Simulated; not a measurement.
Basis sets compared for Mo(C6H5F)(CO)3 (C₉H₅FMoO₃). Total charge 0; singlet. Geometry PBE-D4/def2-SVP. The program on 2 threads of AMD EPYC 7R13 on a shared host and a share (18 GiB) of an NVIDIA H100 80GB HBM3; times are rough, and most runs start from earlier orbitals.

```csv
atom,x (Å),y (Å),z (Å)
Mo1,0.2193,-0.6528,-0.1456
C2,-0.2027,1.4993,-1.0224
F3,-0.0476,1.9297,-2.2798
C4,-1.4599,0.9561,-0.6357
C5,-1.6113,0.5050,0.7128
C6,-0.5581,0.6618,1.6637
C7,0.7026,1.1676,1.2257
C8,0.8864,1.6282,-0.1159
H9,-2.2709,0.8816,-1.3714
H10,-2.5679,0.0619,1.0247
H11,-0.6919,0.3269,2.7004
H12,1.5393,1.2382,1.9354
H13,1.8353,2.0579,-0.4614
C14,0.7776,-1.2372,-1.9478
O15,1.0973,-1.5388,-3.0292
C16,-0.7663,-2.3541,0.0190
O17,-1.3749,-3.3445,0.1355
C18,1.7822,-1.6198,0.5716
O19,2.7116,-2.1670,1.0203
```

In the def2 sets Mo takes a core potential; there is no spin–orbit coupling. Single mean-field runs in def2-TZVP are fitted with def2-universal-jkfit.

Binding counts from free atoms (Mo septet, C triplet, F doublet, H doublet, O triplet) in the same basis, without a counterpoise term.

| level | functions | energy (Eh) | HOMO (eV) | LUMO (eV) | binding per atom (eV) | wall time |
| --- | --- | --- | --- | --- | --- | --- |
| PBE-D4/def2-SVP | 238 | -738.6154 | -5.33 | -2.47 | 5.69 | 2 s |
| PBE0-D4/def2-SVP | 238 | -738.5543 | -6.25 | -1.74 | 5.44 | 2.1 s |

Estimate the rows for PBE-D4/def2-TZVP (with forces), PBE0-D4/def2-TZVP (with forces).


```tsv
level	functions	energy (Eh)	HOMO (eV)	LUMO (eV)	binding per atom (eV)	wall time
PBE-D4/def2-TZVP (with forces)	473	-739.3961	-5.43	-2.58	5.60	3.8 s
PBE0-D4/def2-TZVP (with forces)	473	-739.3347	-6.29	-1.79	5.36	4.5 s
```
